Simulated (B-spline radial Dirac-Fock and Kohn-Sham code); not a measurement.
## Scattering functions of Zr

System: the Zr atom, configuration [Kr] 4d3 5s1 (an excited configuration).

The run's input, task.json:

```json
{"items": [{
  "Z": 40,
  "q": 0,
  "cfg": [[1, 0, 2], [2, 0, 2], [2, 1, 6], [3, 0, 2], [3, 1, 6], [3, 2, 10], [4, 0, 2], [4, 1, 6], [4, 2, 3], [5, 0, 1]],
  "A": 90,
  "rrms": 4.2694,
  "do": ["scatter"],
  "s": [0.0, 0.05, 0.1, 0.15, 0.2, 0.25, 0.3, 0.35, 0.4, 0.45, 0.5, 0.6, 0.7, 0.8, 0.9, 1.0, 1.1, 1.2, 1.4, 1.6, 1.8, 2.0, 2.5, 3.0, 3.5, 4.0, 5.0, 6.0],
  "pz": [0, 0.1, 0.15, 0.21, 0.31, 0.45, 0.66, 0.96, 1.4, 2.1, 3.0, 4.4, 6.4, 9.3, 14.0, 20.0, 29.0, 42.0, 61.0, 89.0, 130.0],
  "hv_scatter": [1000, 5000, 8047.8, 17479.3, 30000, 100000, 200000, 1000000]
}]}
```

Command: `python xray_run.py task.json out`

Level of theory: configuration-average Dirac-Fock orbitals; a radial B-spline solver. f₀ is the Fourier transform of the spherical electron density, S the Waller-Hartree incoherent function, and s = sin θ/λ.

```
s (Å⁻¹)      f₀       S
      0  40.000   0.000
   0.05  38.931   1.467
    0.1  36.557   3.819
   0.15  33.953   5.861
    0.2  31.465   7.741
   0.25  29.153   9.492
    0.3  27.053  11.132
   0.35  25.191  12.673
    0.4  23.562  14.108
   0.45  22.140  15.419
    0.5  20.883  16.598
    0.6  18.707  18.610
    0.7  16.788  20.303
    0.8  15.015  21.814
    0.9  13.376  23.201
      1  11.894  24.480
    1.1  10.596  25.656
    1.2   9.494  26.732
    1.4   7.839  28.605
    1.6   6.766  30.140
    1.8   6.064  31.395
      2   5.562  32.430
    2.5   4.591  34.373
      3   3.706  35.727
    3.5   2.933  36.683
      4   2.334  37.353
      5   1.620  38.177
      6   1.291  38.667
```

f₀ starts at the number of electrons, 40, and has fallen to half at s ≈ 0.54 Å⁻¹. The sum of ⟨r²⟩ over the electrons is 63.51 bohr². It fixes the forward electron scattering factor, f_e(0) = (a₀/3)Σ⟨r²⟩ = 11.203 Å.

Values without a named source are computed, but for edge energies of neutral atoms, which are taken from tables.
